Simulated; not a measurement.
Program: an electronic-structure code.

Input file:

```yaml
crystal:
  periodic: [false, false, false]
  atoms:
    - { symbol: "N", position_ang: [-1.549447, -0.230434, 1.10879] }
    - { symbol: Si, position_ang: [0.04745, -0.21807, 0.45968] }
    - { symbol: O, position_ang: [1.106694, -1.00828, 1.473952] }
    - { symbol: C, position_ang: [0.811229, 1.078654, -0.588775] }
    - { symbol: C, position_ang: [0.282638, -0.218006, -1.36288] }
    - { symbol: H, position_ang: [-1.764029, 0.271344, 1.966317] }
    - { symbol: H, position_ang: [-2.342313, -0.227611, 0.474849] }
    - { symbol: H, position_ang: [0.784898, -1.854442, 1.810412] }
    - { symbol: H, position_ang: [0.278577, 2.008254, -0.824863] }
    - { symbol: H, position_ang: [1.899259, 1.218298, -0.60175] }
    - { symbol: H, position_ang: [-0.547064, -0.044359, -2.060687] }
    - { symbol: H, position_ang: [1.069109, -0.83065, -1.821045] }
basis:
  gaussian: { orbitals: def2-SVP }
hamiltonian:
  xc: b3lyp
neb:
  order_check: false
  images: 7
  f_tol: 0.05
  max_iterations: 8
  initial_path: idpp
  final_atoms:
    - { symbol: "N", position_ang: [-1.54955837, -0.22897127, 1.10886851] }
    - { symbol: Si, position_ang: [0.04737639, -0.21881249, 0.46009724] }
    - { symbol: O, position_ang: [1.1061026, -1.0108768, 1.47287716] }
    - { symbol: C, position_ang: [0.81035667, 1.07852689, -0.58820311] }
    - { symbol: C, position_ang: [0.28344695, -0.21843322, -1.36243713] }
    - { symbol: H, position_ang: [-1.76342437, 0.27612225, 1.96474161] }
    - { symbol: H, position_ang: [-2.34198752, -0.22624397, 0.47430122] }
    - { symbol: H, position_ang: [0.78534748, -1.85726232, 1.80987913] }
    - { symbol: H, position_ang: [0.27366966, 2.00654259, -0.8214934] }
    - { symbol: H, position_ang: [1.89782639, 1.22198803, -0.60439339] }
    - { symbol: H, position_ang: [1.07205269, -0.83093279, -1.81716192] }
    - { symbol: H, position_ang: [-0.54420757, -0.04694888, -2.06307592] }
  optimiser: cg
```

Run as:

```bash
$ dft run input.yaml --threads 2 --pin off --max-ram 3072MiB --backend cpu --events-out ev --progress --plain --runs-dir out
```

Does this input run?

The program refused the input.

```
Error: YAML parse error: error: line 39 column 14: unknown variant `cg`, expected one of quadratic_models, fire, lbfgs
  --> <input>:39:14
   |
37 |     - { symbol: H, position_ang: [1.07205269, -0.83093279, -1.81716192] }
38 |     - { symbol: H, position_ang: [-0.54420757, -0.04694888, -2.06307592] }
39 |   optimiser: cg
   |              ^ unknown variant `cg`, expected one of quadratic_models, fire, lbfgs
```

Run time: the B3LYP/def2-SVP path search behind this (12 atoms in its input) lasted 0.02 s of wall time on 2 threads of Arm Neoverse V1. The host was shared, and the program was a development build.
